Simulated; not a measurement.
One group Y is varied and pulled off as a radical: adamantane-like cage (HSn)3(YSn)S6. Gas-phase values, no solvent. Each species was relaxed from one start; no search for lower structures was made at this level. In the def2 sets, heavy atoms carry core potentials. Strings in code marks are SMILES.

The dipole moment from two functionals at the same geometries (PBE0-D3(BJ)/def2-SVP), both: PBE-D3(BJ)/def2-SVP and B3LYP-D3(BJ)/def2-SVP. B3LYP has the VWN-RPA correlation part, as in Gaussian.

```
species                                                                  PBE-D3(BJ)/def2-SVP (D)  B3LYP-D3(BJ)/def2-SVP (D)
-----------------------------------------------------------------------  -----------------------  -------------------------
group removed as a radical (adamantane-like cage (HSn)3(Sn)S6, radical)                     0.07                       0.12
Y = methyl                                                                                  1.51                       1.45
Y = isopropyl                                                                               2.14                       2.03
Y = vinyl (adamantane-like cage (HSn)3(vinylSn)S6)                                          1.50                       1.43
```

Over these rows, drawn at random from the members with no instability flagged (it was tested for open shells, ions and some series alone), PBE minus B3LYP-D3(BJ): mean +0.05 D, from -0.05 D to +0.11 D.
